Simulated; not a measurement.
All-electron atom: the vanadium ion V+ in [Ne] 3s2 3p5.5 3d4.5 (fractional occupations, a model configuration).

All-electron calculation, Dirac Kohn-Sham, BLYP, spin-unpolarised, spherical densities, finite nucleus; open shells fill j = l - 1/2 first; Fermi nuclear charge, rms radius 3.6002 fm. Program: a radial shooting solver on a logarithmic mesh with Libxc functionals.

Energy parts (hartree):
total: -948.33822
kinetic: 958.57185
electron-nucleus: -2255.31829
Hartree: 393.77928
exchange-correlation: -45.37105

Orbitals (lengths in bohr, moments of r in powers of bohr; <r^-3> diverges for s and p1/2; r(max) is where P^2 peaks):
orbital,occ.,eigenvalue (hartree),<r^-3>,<r^2>,r(max),<r>
1s1/2,2,-197.3948,-,0.005935,0.04349,0.06643
2s1/2,2,-22.27442,-,0.1122,0.2555,0.3081
2p1/2,2,-18.80896,-,0.09128,0.2063,0.2720
2p3/2,4,-18.54719,305.6,0.09302,0.2085,0.2748
3s1/2,2,-2.70923,-,1.051,0.8203,0.9534
3p1/2,2,-1.77510,-,1.231,0.8419,1.020
3p3/2,3.5,-1.74487,35.51,1.252,0.8487,1.029
3d3/2,4,-0.34903,2.370,3.130,0.9075,1.520
3d5/2,0.5,-0.34682,2.335,3.159,0.9103,1.527

The highest occupied level is 3d5/2 at -9.437 eV. Summed over all electrons, <r^2> = 23.84 bohr^2, which gives a Langevin (diamagnetic) susceptibility term of -18.9 x 10^-6 cm^3/mol. The electron density at the nucleus is 9886 e/bohr^3.

The run behind this needed 0.15 s on one thread (processor not recorded).
